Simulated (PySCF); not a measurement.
## Spinor energies of Pa⁶⁰⁺ (protactinium, charge +60)

Start: [Ar] 3d10 4s2 4p1; 4p1/2 filled at m_j = +1/2. Calculated with PySCF 2.14 in an even-tempered Gaussian basis (16 s from 11 bohr⁻², ratio 2.8; 13 p from 14 bohr⁻², ratio 2.8; 8 d from 24 bohr⁻², ratio 2.8; 4 f from 56 bohr⁻², ratio 3): generalised Hartree-Fock with the X2C-1e Hamiltonian and a Gaussian nucleus; one run each with spin-orbit coupling (SO) switched off, then screened by Boettger's factors.

```tsv
spinor shell	electrons	ε, spin-free (eV)	ε, screened SO (eV)	weight of nominal j (screened SO)	rms radius, screened SO (bohr)
1s1/2	2	-116963.3	-116887.3	1.000	0.0155
2s1/2	2	-24865.6	-24840.2	1.000	0.0628
2p1/2	2	-21386.5	-24066.1	1.000	0.0526
2p3/2	4	-21386.5	-20420.9	1.000	0.0620
3s1/2	2	-8822.9	-8813.6	1.000	0.159
3p1/2	2	-7830.5	-8476.5	1.000	0.150
3p3/2	4	-7830.5	-7588.8	1.000	0.167
3d3/2	4	-6972.5	-7078.2	1.000	0.144
3d5/2	6	-6972.5	-6894.8	1.000	0.149
4s1/2	2	-4276.6	-4273.8	1.000	0.326
4p1/2	1	-3936.9	-4151.8	1.000	0.314
```

```
   quantity     spin-free   screened SO
E (hartree)  -24157.17354  -24239.46337
        M_J           1/2           1/2
       ⟨J²⟩         1.128         0.751
       ⟨L²⟩         2.002         2.133
       ⟨S²⟩         0.751         0.882
```

Each row is a mean over spinors that exchange with the open shell spreads, by up to 9.867 eV (3p1/2).

Breit and QED terms are absent; they matter most for the inner s and p1/2 levels.

Densities and radii are taken from the X2C orbitals without a picture-change correction, which distorts them close to the nucleus.

Without spin-orbit coupling the j labels of p, d and f shells carry no meaning; the spin-free column gives the mean over the occupied spinors of each nl shell, and its ⟨J²⟩ belongs to a mixture of degenerate components.
